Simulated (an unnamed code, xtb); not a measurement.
**Relative energy of two structures of C2FNaSe**

We compare a, a singlet given by its coordinates, with b, a singlet given by its coordinates. Both are isolated molecules in the gas phase, relaxed with r2SCAN-D4/def2-SVP.

a (Å):

```json
{"atom": "C", "x (Å)": "-1.2043", "y (Å)": "-0.7776", "z (Å)": "1.0955"}
{"atom": "C", "x (Å)": "-0.8906", "y (Å)": "-0.0773", "z (Å)": "0.0324"}
{"atom": "F", "x (Å)": "-1.9643", "y (Å)": "-1.7834", "z (Å)": "1.4725"}
{"atom": "Na", "x (Å)": "1.4130", "y (Å)": "0.2160", "z (Å)": "-0.1876"}
{"atom": "Se", "x (Å)": "-0.0555", "y (Å)": "0.3042", "z (Å)": "2.1991"}
```

Close contacts (Å): C1–C2 1.31, C1–F3 1.32, C1–Se5 1.93, C2–Na4 2.33, Na4–Se5 2.80.

b (Å):

```xyz
5

C    -0.5890   -0.6135    0.7394
C    -0.1121    0.3029    1.5240
F    -1.8171   -1.3129    0.9659
Na   -0.9164   -2.0873   -0.9440
Se    0.7699    1.5390    2.3544
```

Close contacts (Å): C1–C2 1.30, C1–F3 1.43, C1–Na4 2.26, C2–Se5 1.73, F3–Na4 2.25.

Task: Estimate which is lower in electronic energy at CCSD(T)/def2-SVP + ΔMP2/def2-TZVPP, and by roughly how much.

Result: The CCSD(T)/def2-SVP + ΔMP2/def2-TZVPP calculation puts structure b lower, by 1.16 kcal/mol.

The same difference at several levels:

```csv
level,geometry,E(b) − E(a) (kcal/mol),departure from the last row (kcal/mol),"job, with rough time for the two"
GFN2-xTB,GFN2-xTB,−12.14,−10.98,optimisation
HF/STO-3G,GFN2-xTB,+2.22,+3.38,"single point, 0.48 s"
r2SCAN-D4/def2-SVP//GFN2-xTB,GFN2-xTB,−3.58,−2.42,"single point, 4.8 s"
r2SCAN-D4/def2-SVP,r2SCAN-D4/def2-SVP,−5.78,−4.62,"optimisation, 1.8 min"
HF/def2-SVP,r2SCAN-D4/def2-SVP,+0.19,+1.35,part of the CCSD(T) run
MP2/def2-SVP,r2SCAN-D4/def2-SVP,−4.62,−3.46,part of the CCSD(T) run
CCSD(T)/def2-SVP,r2SCAN-D4/def2-SVP,−3.79,−2.63,single point
CCSD(T)/def2-SVP + ΔMP2/def2-TZVPP,r2SCAN-D4/def2-SVP,−1.16,,"single point, 44 s"
```

HF/STO-3G puts the two in the other order. HF/def2-SVP finds them nearly level. The largest departure from CCSD(T)/def2-SVP + ΔMP2/def2-TZVPP is that of GFN2-xTB, 10.98 kcal/mol. The last row adds to CCSD(T) the change of the MP2 difference between the two basis sets, here +2.63 kcal/mol.

With harmonic frequencies from r2SCAN-D4/def2-SVP (ideal gas, rigid rotor, one conformer each, 298.15 K, 1 atm): on the last row, ΔE + ΔZPE = −1.38, ΔH = −1.27, ΔG = −1.62 kcal/mol.

The correlated steps freeze 13 core orbitals; the filled d shell of Se is correlated; the last core shell of Na is correlated, in a basis made for valence electrons. Mirror images aren't counted in ΔG. Run with the unnamed code, xtb 6.7.1; the last row on 1 thread of Arm Neoverse V2 on a shared host.

Wall times with 5 atoms in the input: unnamed code (12 runs), 0.24 to 92 s each. They ran on one thread of Arm Neoverse V2. The times give a sense of scale. The machines were shared, and the unnamed code was a development build.
